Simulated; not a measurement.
All-electron atom: F3+ in [He] 2s2 2p2.

Method: non-relativistic Kohn-Sham, AM05, spin-polarised, spherical densities, point nucleus; open shells are filled with parallel spins first; computed with a radial shooting solver on a logarithmic mesh with Libxc functionals.

Energy parts (hartree):
part                      energy
total                  -94.95271
kinetic                 94.69041
electron-nucleus      -212.81665
Hartree                 31.18780
exchange-correlation    -8.01428

Orbitals (lengths in bohr, moments of r in powers of bohr):
1s up: occ. 1; eigenvalue (hartree) -27.08552; <r> 0.1772
1s down: occ. 1; eigenvalue (hartree) -26.99943; <r> 0.1765
2s up: occ. 1; eigenvalue (hartree) -3.41131; <r> 0.8728
2s down: occ. 1; eigenvalue (hartree) -3.20564; <r> 0.8924
2p up: occ. 2; eigenvalue (hartree) -2.75363; <r> 0.8184
2p down: occ. 0; eigenvalue (hartree) -2.52572; <r> 0.8490

The highest occupied level is 2p up at -74.930 eV. The electron density at the nucleus is 453 e/bohr^3. The density falls to 0.001 e/bohr^3 at r = 2.24 bohr.

The calculation behind this needed 0.11 s on one thread (processor not recorded).
